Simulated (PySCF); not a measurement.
## Finite-field polarisability of Mg⁺ (magnesium, charge +1)

[Ne] 3s1, 2S determinant. Calculation: PySCF 2.14, in x2c-TZVPPall with one added diffuse shell each of s, p, d type (6s5p4d, 41 functions); scalar relativity by spin-free X2C-1e. Frozen: 1s2. Energy changes in a uniform field (μhartree):

```tsv
axis	F (au)	HF	MP2	CCSD	CCSD(T)
x	0.0023	-100.575	-94.655	-94.874	-94.757
x	0.0046	-402.263	-378.634	-379.502	-379.033
```

(1) Derive α along x at CCSD(T) from the two fields.

(2) And the mean polarisability at each level?

Results:

(1) With ΔE = −αF²/2 − γF⁴/24, α = −(16 ΔE(F) − ΔE(2F))/(6F²) = 35.82 bohr³.

(2) HF 38.03, MP2 35.79, CCSD 35.87, CCSD(T) 35.82 bohr³.
